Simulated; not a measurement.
`B[SiH](C)S` + `O[SiH3]` → `C[SiH](S)O[SiH3]` + BH₃  (cleavage of the Si–B bond)

Gas-phase electronic energies from the program, PBE0-D4/def2-TZVP geometries. CCSD(T)/CBS adds triple-zeta CCSD(T) − MP2 to the extrapolated MP2 energy (def2 sets, frozen cores). This one scheme is used for every species. Functionals use def2-TZVPP. Each species was taken in one conformer, which may not be the lowest.

`B[SiH](C)S`:

Z-matrix (Å, degrees):
```
Si
C 1 1.874
S 1 2.149 2 111.2
B 1 2.008 2 114.1 3 121.8
H 1 1.497 2 108.3 3 -120.6
H 2 1.093 1 110.1 3 179.6
H 2 1.092 1 110.9 3 -60.2
H 2 1.092 1 110.8 3 60.0
H 3 1.344 1 95.7 2 -53.9
H 4 1.195 1 122.8 2 -139.9
H 4 1.197 1 119.8 2 42.2
```

`O[SiH3]`:

Z-matrix (Å, degrees):
```
Si
O 1 1.648
H 1 1.489 2 111.7
H 1 1.489 2 111.7 3 120.9
H 1 1.481 2 105.9 3 -119.6
H 2 0.957 1 117.9 3 -60.5
```

`C[SiH](S)O[SiH3]`:

Z-matrix (Å, degrees):
```
C
Si 1 1.854
H 1 1.093 2 110.9
H 1 1.093 2 110.1 3 119.7
H 1 1.092 2 110.8 3 -120.4
S 2 2.141 1 106.4 3 57.0
O 2 1.637 1 110.9 3 -63.9
H 2 1.482 1 112.6 3 176.9
H 6 1.344 2 94.5 1 170.4
Si 7 1.640 2 139.9 1 94.3
H 10 1.483 7 107.5 2 -171.7
H 10 1.486 7 110.7 2 -52.2
H 10 1.485 7 110.5 2 68.8
```

BH₃:

Cartesian coordinates in Å:
```
B 0.000 0.000 0.000
H -0.747 0.277 -0.888
H 0.111 0.732 0.936
H 0.636 -1.009 -0.048
```

```tsv
level	ΔE (kJ/mol)
PBE	-116.2
HF/def2-TZVPP	-161.4
MP2/def2-TZVPP	-151.6
CCSD(T)/def2-TZVPP	-143.6
```

(1) What does CCSD(T)/CBS give? (Estimate.)

Largest T1 diagnostic among the species: 0.011.

Answers

(1) The program gave: -143.8 kJ/mol. The listed levels differ from it by 27.6, -17.6, -7.8, 0.2 kJ/mol.

In def2-TZVPP, CCSD(T) changes the Hartree–Fock value by +17.8 kJ/mol (the triples alone add +1.6 kJ/mol) and MP2 changes it by +9.8 kJ/mol. The D4 term adds −8.4 kJ/mol with B3LYP and −4.9 kJ/mol with PBE0; it sums over pairs of atoms, weighted by their polarisabilities, and B3LYP, whose exchange is more repulsive, gets the larger term. From PBE to PBE0 (25 % exact exchange), in def2-TZVPP and without D4, ΔE moves by −9.1 kJ/mol.

B3LYP here is the variant with VWN-RPA as its local correlation; programs differ in this.

CCSD(T)/CBS has its own doubt, a few kJ/mol and more with outer-core shells, so smaller differences from it don't rank the levels.

Wall-clock times of runs on species here (4 to 13 atoms): PBE0-D4/def2-TZVPP single point (4 runs), 0.45 to 8.5 s each on 2 to 4 threads; PBE0-D4/def2-TZVP vibrational analysis (3 runs), 3.5 s to 5.8 min each on 2 threads; PBE0-D4/def2-TZVP relaxation (4 runs), 2 s to 6.5 min each on 2 to 4 threads; CCSD(T)/def2-TZVPP single point (4 runs), 0.85 s to 13 min each on 2 to 4 threads. They ran on Arm Neoverse N1 or Arm Neoverse V1 (where recorded). Some hosts were shared with other jobs. The program was a development build.
